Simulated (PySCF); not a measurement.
Highest harmonic wavenumber (cm⁻¹) of eight boron compounds: PBE-D3(BJ) beside B3LYP-D3(BJ), computed with PySCF for isolated molecules in the bases named; differences from unrounded values. The eight are the first of their class met in an unordered collection, after screening for sound electronic states; none was chosen by its value. Each level has its own optimised geometry.

```
molecule                                                                                                                             basis  B3LYP-D3(BJ)  PBE-D3(BJ)  difference
--------------------------------------------------------------------------------------------------------------------------------  --------  ------------  ----------  ----------
C2H8BNO, SMILES CCOBN                                                                                                             def2-SVP          3715        3648         -67
C3H5BO2, SMILES C=CB(O)C=O                                                                                                        def2-SVP          3662        3451        -211
B(Me)(Et)(OH) (C3H9BO), SMILES CCB(C)O                                                                                            def2-SVP          3835        3718        -117
B(H)(F)(NMe2) (C2H7BFN), SMILES CN(C)BF                                                                                           def2-SVP          3154        3092         -61
B(F)(Cl)2(NH3) (BCl₂FH₃N), SMILES ClB(F)Cl.N (of its parts, which are bonded in the computed structure), neutral, multiplicity 1  def2-SVP          3564           ?           ?
B(H)(Et)(NH2) (C2H8BN), SMILES CCBN                                                                                               def2-SVP          3677           ?           ?
B(OMe)(PH2)2 (CH₇BOP₂), SMILES COB(P)P                                                                                            def2-SVP          3135           ?           ?
B(OH)2(OMe) (CH5BO3), SMILES COB(O)O                                                                                              def2-SVP          3899        3795        -104
```

**Question.** Fill in the missing entries. (Estimate from the structure and the level; the computed values follow.)

**Answer.** 
- B(H)(Et)(NH2) (C2H8BN), SMILES CCBN, PBE-D3(BJ): 3602
- B(H)(Et)(NH2) (C2H8BN), SMILES CCBN, difference: -75
- B(F)(Cl)2(NH3) (BCl₂FH₃N), SMILES ClB(F)Cl.N (of its parts, which are bonded in the computed structure), neutral, multiplicity 1, PBE-D3(BJ): 3492
- B(F)(Cl)2(NH3) (BCl₂FH₃N), SMILES ClB(F)Cl.N (of its parts, which are bonded in the computed structure), neutral, multiplicity 1, difference: -72
- B(OMe)(PH2)2 (CH₇BOP₂), SMILES COB(P)P, PBE-D3(BJ): 3071
- B(OMe)(PH2)2 (CH₇BOP₂), SMILES COB(P)P, difference: -65

PBE-D3(BJ) lies below B3LYP-D3(BJ) in 8 and above it in 0 of the eight; the mean signed difference is -96 and the largest -211 cm⁻¹.
